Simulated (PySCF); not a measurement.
Order these species by their calculated properties.

Species are written as SMILES; each is one conformer at its optimised geometry, gas phase (atoms past krypton carry core potentials, spin–orbit coupling is left out); the electronic structure was computed with PySCF and density fitting.

Dipoles, sizes and rotational constants follow the conformer. The torsions of the flexible species, by atom-mapped SMILES:
- `[CH2:1]=[CH:2][S:3][CH2:4][CH3:5]`: C1–C2–S3–C4 180°, C2–S3–C4–C5 180°
- `[CH2:1]=[CH:2][S:3][CH2:4][C:5]#[C:6][CH3:7]`: C1–C2–S3–C4 157°, C2–S3–C4–C5 59°

Question: Rank by vertical ionisation energy, highest first (ΔSCF B3LYP/def2-SVPD at PBE0-D3(BJ)/def2-SVP geometries).
A. `C=CSCC`
B. `[Br][Ge][Br]`
C. `C[C+](C)C`
D. `C(/C=C\B)#C`
E. `[OH][InH2]`

Answer: C (18.43 eV), E (10.58 eV), B (9.91 eV), D (9.64 eV), A (8.10 eV).

Q: Give the two extremes of that set in kJ/mol.

A: `C=CSCC`: 782 kJ/mol; `C[C+](C)C`: 1779 kJ/mol.

Question: Rank by HOMO energy, highest first (B3LYP/def2-SVPD at PBE0-D3(BJ)/def2-SVP geometries).
A. `[Br][Ge][Br]`
B. `C=CSCC#CC`
C. `B/C=C\C#C`
D. `C[C+](C)C`
E. `[H][In]([H])[OH]`

Answer: B (-6.05 eV), C (-7.40 eV), A (-7.70 eV), E (-8.11 eV), D (-16.02 eV).

Question: Rank by smallest rotational constant, lowest first (PBE0-D3(BJ)/def2-SVP).
A. `[Br][Ge][Br]`
B. `C=CSCC#CC`
C. `[Cl][Sn-]([Cl])([Cl])([Cl])[Cl]`
D. `C(/C=C\B)#C`

Answer: C (0.702 GHz), A (0.812 GHz), B (0.871 GHz), D (2.683 GHz).

Q: Give the two extremes of that set in cm⁻¹.

A: `[Cl][Sn-]([Cl])([Cl])([Cl])[Cl]`: 0.0234 cm⁻¹; `B/C=C\C#C`: 0.0895 cm⁻¹.

Question: Rank by HOMO–LUMO gap, highest first (B3LYP/def2-SVPD at PBE0-D3(BJ)/def2-SVP geometries).
A. `C[C+](C)C`
B. `B/C=C\C#C`
C. `C=CSCC`
D. `[InH2][OH]`

Answer: A (7.28 eV), D (6.25 eV), C (5.71 eV), B (4.61 eV).

Q: By how much do the two ends of that ranking differ?

A: By 2.67 eV, between `C[C+](C)C` and `B/C=C\C#C`.

Question: Rank by lowest singlet excitation, highest first (TDDFT B3LYP/def2-SVPD at PBE0-D3(BJ)/def2-SVP geometries).
A. `[OH][InH2]`
B. `C=CSCC`
C. `B/C=C\C#C`
D. `C=CSCC#CC`
E. `[Br][Ge][Br]`
F. `C[C+](C)C`

Answer: F (5.78 eV), A (5.17 eV), B (4.98 eV), D (4.86 eV), C (4.02 eV), E (3.35 eV).

Question: Rank by electronic spatial extent ⟨r²⟩ about the centre of nuclear charge, highest first (B3LYP/def2-SVPD at PBE0-D3(BJ)/def2-SVP geometries).
A. `C=CSCC`
B. `C=CSCC#CC`
C. `C[C+](C)C`
D. `[Br][Ge][Br]`

Answer: B (1333 bohr²), D (1104 bohr²), A (739 bohr²), C (322 bohr²).

Wall-clock times with 3 to 15 atoms in the input: PBE0-D3(BJ)/def2-SVP geometry optimisation (4 runs), 18 s to 2.4 min each; TDDFT B3LYP/def2-SVPD (6 runs), 17 s to 2.1 min each. They ran on one thread of Arm Neoverse N1 (where recorded). Each time covers all that its run computed. Some hosts were shared, so the times are rough.
